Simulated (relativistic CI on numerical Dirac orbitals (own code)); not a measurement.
**Pu⁸⁵⁺: sensitivity of the levels to the model**

Base calculation: Dirac-Coulomb-Breit CI, KLI orbitals optimised for each configuration, model QED, unscaled Slater integrals.

Configurations in the expansion (outside the closed core 1s2): 2s²2p⁵, 2s2p⁶, 2s²2p⁴3s, 2s²2p⁴3p, 2p⁶3s, 2s²2p⁴3d, 2p⁶3p, 2p⁶3d, 2s2p⁵3s, 2s2p⁵3p, 2s2p⁵3d, 2s²2p⁴4s, 2s²2p⁴4p, 2s²2p⁴4d, 2s²2p⁴4f, 2s²2p³3s². Levels of other configurations are missing.

Variants: (1) Breit term removed. Shifts of the energy above 2s²2p⁵ ²P°3/2, in eV, for the lowest level and the first level of each name with at least 55 % of one term (blank where a level changes its place among those of its configuration and J or its character, or is not in the variant):

| Level | Base | Δ(1) |
| --- | --- | --- |
| 2s²2p⁵ ²P°3/2 | 0.0 | 0.0 |
| 2s²2p⁵ ²P°1/2 | 4357.8 | +46.2 |
| 2s2p⁶ ²S1/2 | 5069.6 | +3.1 |
| 2s²2p⁴3s ⁴P5/2 | 13590.1 | +37.0 |
| 2s²2p⁴3s ²P3/2 | 13605.7 | +35.8 |
| 2s²2p⁴3s ²S1/2 | 13684.8 | +17.4 |
| 2s²2p⁴3p ²P°1/2 | 13883.2 | +6.0 |
| 2s²2p⁴3p ⁴D°7/2 | 15036.1 | +40.6 |
| 2s²2p⁴3d ²D3/2 | 15326.5 | +21.5 |
| 2s²2p⁴3d ⁴F9/2 | 15501.2 | +49.5 |
| 2s²2p⁴3d ²P1/2 | 15521.5 | +43.8 |
| 2s²2p⁴3s ⁴P3/2 | 17973.7 | +75.5 |
| 2s²2p⁴3s ²P1/2 | 17987.2 | +76.0 |
| 2s²2p⁴3s ²D5/2 | 17991.6 | +93.9 |
| 2s²2p⁴3s ²D3/2 | 18001.9 | +90.9 |
| 2s2p⁵3s ⁴P°5/2 | 18584.3 | +45.8 |
| 2s2p⁵3s ²P°3/2 | 18625.8 | +42.7 |
| 2s2p⁵3s ²P°1/2 | 18718.9 | +36.9 |
| 2s2p⁵3p ²D3/2 | 18917.2 | +27.0 |
| 2s²2p⁴3p ²F°7/2 | 19433.7 | +98.0 |
| 2s²2p⁴3d ⁴D1/2 | 19610.6 | +75.6 |
| 2s²2p⁴3d ⁴F5/2 | 19628.4 | +84.5 |

At this charge energies of transitions that change n are usually good to better than 1 %, and those within a shell (Δn = 0) to a few per cent.

Ionisation energy from one configuration of each of the two ions, the ground ones as tabulated or assumed: base 26910.2 eV; Breit term removed 26961.8 eV. The NIST ASD value (theoretical) is 26920 ± 220 eV.

LS names give the leading component of a level, which can be under half, so a name can repeat, a term be missing and a line seem to break the LS rules.

Of two timed runs behind this, the shorter took 0.72 s of wall time and the longer 1.7 s, on one thread (processor not recorded).
